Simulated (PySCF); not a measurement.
H4O2Ti, SMILES [TiH2]([OH])[OH], multiplicity 1. Heavy atoms are numbered as in [TiH2:1]([OH:2])[OH:4]. Hydrogens are named by the atom that carries them.

Coordinates come from a B3LYP-D3(BJ)/def2-TZVP optimisation. The spin state was assumed, not searched. Other conformers were not sampled.

The numbers are results of PBE/def2-TZVPD in PySCF, not measurements.

Atomic charges (e), one atom of each kind:

```csv
atom,meta-Löwdin,IAO
Ti1 (TiH2),(withheld),1.15
O2 (OH),(withheld),-0.67
H on O2,(withheld),0.38
H on Ti1,(withheld),-0.29
```

Question: What belongs in the gaps? (Estimate from the structure and the level; the computed values follow.)

Answer: 
- Ti1 (TiH2), meta-Löwdin: 1.08
- O2 (OH), meta-Löwdin: -0.66
- H on O2, meta-Löwdin: 0.36
- H on Ti1, meta-Löwdin: -0.24
